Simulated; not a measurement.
```yaml
crystal:
  periodic: [false, false, false]
  atoms:
    - {symbol: C, position_ang: [0.012729, -1.855431, -0.003663]}
    - {symbol: C, position_ang: [-0.037163, -0.039426, -1.944026]}
    - {symbol: C, position_ang: [-1.855498, 0.002681, -0.005667]}
    - {symbol: C, position_ang: [0.009595, 0.011570, 1.855451]}
    - {symbol: C, position_ang: [-0.040110, 1.944022, 0.031009]}
    - {symbol: C, position_ang: [1.944138, -0.029544, 0.032853]}
    - {symbol: C, position_ang: [-0.938989, -0.945087, -0.949197]}
    - {symbol: C, position_ang: [0.955911, -0.935797, 0.941414]}
    - {symbol: B, position_ang: [0.991589, 0.996063, -0.998930]}
    - {symbol: C, position_ang: [-0.942001, 0.951756, 0.939495]}
    - {symbol: H, position_ang: [0.681002, -2.546777, -0.670029]}
    - {symbol: H, position_ang: [-0.646259, -2.563484, 0.660298]}
    - {symbol: H, position_ang: [0.581576, -0.747150, -2.647367]}
    - {symbol: H, position_ang: [-0.747471, 0.574634, -2.648852]}
    - {symbol: H, position_ang: [-2.560812, -0.659410, 0.658116]}
    - {symbol: H, position_ang: [-2.549564, 0.666613, -0.673539]}
    - {symbol: H, position_ang: [-0.649642, -0.650589, 2.564981]}
    - {symbol: H, position_ang: [0.675521, 0.681837, 2.545289]}
    - {symbol: H, position_ang: [-0.750383, 2.645442, -0.586978]}
    - {symbol: H, position_ang: [0.576761, 2.651039, 0.736686]}
    - {symbol: H, position_ang: [2.649812, -0.736700, -0.583861]}
    - {symbol: H, position_ang: [2.647315, 0.591711, 0.738526]}
    - {symbol: H, position_ang: [-1.655281, -1.665964, -1.541822]}
    - {symbol: H, position_ang: [1.553783, -1.650140, 1.659891]}
    - {symbol: H, position_ang: [1.753784, 1.761753, -1.766714]}
    - {symbol: H, position_ang: [-1.660376, 1.546389, 1.656637]}
basis:
  gaussian: {orbitals: "6-31G*"}
total_charge: -1
magnetization: {spin_polarized: true, initial_magnetization: 0}
hamiltonian: {xc: {name: BHLYP}}
output: {forces: true}
```

```sh
$ dft run in.yaml --threads 2 --pin off --events-out ev --progress --plain --max-ram 32768MiB --backend cuda --devices 0, --max-vram 18GiB
```

Output, abridged:

```
Functional definition: BHLYP
  name "BHLYP"
  cite "Becke, J. Chem. Phys. 98, 1372 (1993) doi:10.1063/1.464304"
  cite "Becke, Phys. Rev. A 38, 3098 (1988) doi:10.1103/PhysRevA.38.3098"
  cite "Lee, Yang & Parr, Phys. Rev. B 37, 785 (1988) doi:10.1103/PhysRevB.37.785"
  parameter a = 0.5
  exchange = (1 - a)*b88_x + a*exact_x
  correlation = lyp_c
1971 factors; integrals over basis functions are off by at most 4.6e-4 eV
mean field evaluation 1: about -10258.7255 eV, gradient 2.6e1 eV
mean field evaluation 2: about -10259.9858 eV, gradient 2.3e1 eV
mean field evaluation 4: about -10262.5541 eV, gradient 1.3e0 eV
mean field evaluation 8: about -10262.6205 eV, gradient 2.3e-2 eV
mean field -10262.62046699 eV, -377.1443459078 hartree, gradient 1.6e-5 eV, S^2 0.000000; 0 other end points of the search recorded, 0 dependent functions left out
the calculation of the forces begins
reference -10262.62067974 eV, -377.1443537261 hartree; 38, 38 occupied and 144, 144 virtual orbitals, 1971 factors
Total energy: -10262.62067974 eV, -377.1443537261 hartree
Atom 0 at     0.012729    -1.855431    -0.003663 Å, force     0.025193    -0.122209    -0.024440 eV/Å
Atom 1 at    -0.037163    -0.039426    -1.944026 Å, force    -0.226371    -0.227160    -0.222070 eV/Å
Atom 2 at    -1.855498     0.002681    -0.005667 Å, force    -0.121707     0.024976    -0.025108 eV/Å
Atom 3 at     0.009595     0.011570     1.855451 Å, force     0.024616     0.024492     0.121817 eV/Å
Atom 4 at    -0.040110     1.944022     0.031009 Å, force    -0.226649     0.223084     0.225707 eV/Å
Atom 5 at     1.944138    -0.029544     0.032853 Å, force     0.224500    -0.224710     0.226820 eV/Å
Atom 6 at    -0.938989    -0.945087    -0.949197 Å, force    -0.123963    -0.125184     0.053240 eV/Å
Atom 7 at     0.955911    -0.935797     0.941414 Å, force    -0.052676    -0.124205     0.124882 eV/Å
Atom 8 at     0.991589     0.996063    -0.998930 Å, force    -0.077557    -0.078568     0.079318 eV/Å
Atom 9 at    -0.942001     0.951756     0.939495 Å, force    -0.123671    -0.053158     0.125369 eV/Å
Atom 10 at     0.681002    -2.546777    -0.670029 Å, force    -1.257159     1.354813     1.253019 eV/Å
Atom 11 at    -0.646259    -2.563484     0.660298 Å, force     1.216176     1.360213    -1.225584 eV/Å
Atom 12 at     0.581576    -0.747150    -2.647367 Å, force    -1.202891     1.213705     1.294301 eV/Å
Atom 13 at    -0.747471     0.574634    -2.648852 Å, force     1.218583    -1.194830     1.296847 eV/Å
Atom 14 at    -2.560812    -0.659410     0.658116 Å, force     1.355216     1.222320    -1.225097 eV/Å
Atom 15 at    -2.549564     0.666613    -0.673539 Å, force     1.359645    -1.248791     1.256053 eV/Å
Atom 16 at    -0.649642    -0.650589     2.564981 Å, force     1.216890     1.222206    -1.362793 eV/Å
Atom 17 at     0.675521     0.681837     2.545289 Å, force    -1.252619    -1.260676    -1.352064 eV/Å
Atom 18 at    -0.750383     2.645442    -0.586978 Å, force     1.218296    -1.290650     1.201853 eV/Å
Atom 19 at     0.576761     2.651039     0.736686 Å, force    -1.199845    -1.300667    -1.209673 eV/Å
Atom 20 at     2.649812    -0.736700    -0.583861 Å, force    -1.298056     1.212533     1.199675 eV/Å
Atom 21 at     2.647315     0.591711     0.738526 Å, force    -1.293362    -1.207669    -1.209622 eV/Å
Atom 22 at    -1.655281    -1.665964    -1.541822 Å, force     1.325165     1.333869     1.116542 eV/Å
Atom 23 at     1.553783    -1.650140     1.659891 Å, force    -1.126305     1.321437    -1.329534 eV/Å
Atom 24 at     1.753784     1.761753    -1.766714 Å, force    -0.930518    -0.935003     0.937575 eV/Å
Atom 25 at    -1.660376     1.546389     1.656637 Å, force     1.329068    -1.120169    -1.327034 eV/Å
Dipole moment:    -0.589618    -0.592234     0.593887 e Å
```

It took 3.7 s on 2 threads of AMD EPYC 7R13 on a shared host and a share (18 GiB) of an NVIDIA H100 80GB HBM3, peak host memory 0.87 GiB.

The 6-31G sets use Cartesian d functions. The highest occupied level of an anion often lies above zero with these methods, and sets without diffuse functions describe the outer electron poorly.

The dipole of an ion depends on the origin.
